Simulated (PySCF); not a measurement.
C₈H₇F.
SMILES with atom numbers: `[F:1][C@@:2]12[CH:3]=[CH:4][C@H:5]3[CH:6]=[CH:7][C@@H:8]1[C@@H:9]23` (hydrogens: H10 on C3; H11 on C4; H12 on C5; H13 on C6; H14 on C7; H15 on C8; H16 on C9)

Structure used (GFN2-xTB), in Å, numbered top down from 1:
```
atom  x, y, z in Å
F1    -1.251   -2.262   -0.866
C2    -0.673   -1.077   -0.526
C3    -0.955    0.101   -1.343
C4     0.067    0.955   -1.267
C5     1.111    0.471   -0.287
C6     0.551    1.185    0.924
C7    -0.315    0.408    1.576
C8    -0.351   -0.930    0.986
C9     0.745   -0.996   -0.047
H10   -1.868    0.215   -1.898
H11    0.116    1.929   -1.718
H12    2.145    0.688   -0.539
H13    0.757    2.222    1.115
H14   -0.914    0.686    2.424
H15   -0.630   -1.788    1.579
H16    1.459   -1.798   -0.124
```

Closed-shell single points with PySCF (density fitting; grid level 2 and gas phase unless stated) on one GFN2-xTB geometry.

**Question.** Rank these settings by the LUMO energy, lowest first.
A. X3LYP/def2-SVPD, grid level 1
B. PBE0/def2-SVPD
C. HSE06/STO-3G

**Answer.** A (-0.44 eV), B (-0.32 eV), C (2.67 eV).

**Question.** Rank these settings by the dipole moment, lowest first.
A. mPW1PW91/pcSseg-1
B. PBE0/def2-SVPD
C. HSE06/STO-3G

**Answer.** C (0.82 D), A (1.73 D), B (1.86 D).

All figures of these runs:

```
                     settings  basis functions  SCF cycles     E (Eh)  HOMO (eV)  LUMO (eV)  dipole (D)
               PBE0/def2-SVPD              239          14  -408.0821      -6.74      -0.32        1.86
X3LYP/def2-SVPD, grid level 1              239          11  -408.3506      -6.57      -0.44        1.89
                 HSE06/STO-3G               52          13  -403.2416      -4.07       2.67        0.82
            mPW1PW91/pcSseg-1              188          14  -408.6758      -6.75      -0.26        1.73
```

Cycle counts include a coarse-grid stage where the run had one.

One conformer stands for the species.

Wall-clock times with 16 atoms in the input: HSE06/STO-3G indirect spin-spin coupling, 26 s; mPW1PW91/pcSseg-1 NMR shielding, 70 s; TDDFT X3LYP/def2-SVPD, 91 s; TDDFT PBE0/def2-SVPD, 2 min. They ran on one thread (processor not recorded). The times give a sense of scale, and aren't a controlled comparison.
